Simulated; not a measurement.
Reactions of C$_{4}$H$_{9}$N, SMILES `CC(C)C=N`.

Computed with an electronic-structure code on PBE0-D4/def2-TZVP structures; ΔE is electronic, products minus reactants. CCSD(T)/CBS adds triple-zeta CCSD(T) − MP2 to the extrapolated MP2 energy (def2 sets, frozen cores). This one scheme is used for every species. For Se outer-core shells are correlated without core-valence functions, which leaves a few kJ/mol of doubt a bond. Scalar relativity is left out up to krypton. One conformer a species, not always the lowest.

| reaction | CCSD(T)/CBS(def2) (kcal/mol) |
| --- | --- |
| `CC(C)C=N` + `O[SiH3]` → `CC(C)O[SiH3]` + `C=N` | 13.0 |
| `CC(C)C=N` → `NC1CCC1` | 9.4 |
| `CC(C)C=N` + `[NH2][AlH2]` → `N=[CH][AlH][NH2]` + `CCC` | ? |
| `CC(C)C=N` + SiH₄ → `CC([SiH3])C=N` + CH₄ | -8.0 |
| `CC(C)C=N` + `CC[SeH]` → `CC[Se]C=N` + `CCC` | ? |
| `CC(C)C=N` + `CN[SiH2]Cl` → `CC(C)N(C)[SiH2]Cl` + `C=N` | 9.6 |

(1) Fill in the missing values. (Estimate.)

Largest T1 diagnostic: 0.012, for `N=[CH][AlH][NH2]`.

Answers

(1) Computed: `CC(C)C=N` + `[NH2][AlH2]` → `N=[CH][AlH][NH2]` + `CCC`: -1.0 kcal/mol; `CC(C)C=N` + `CC[SeH]` → `CC[Se]C=N` + `CCC`: -0.1 kcal/mol.

Wall times of runs on species here: PBE0-D4/def2-TZVP vibrational analysis (10 runs), 1.7 s to 4.1 min each. They ran on 2 to 4 threads of Arm Neoverse V2 (where recorded). Some shared hosts; development build.
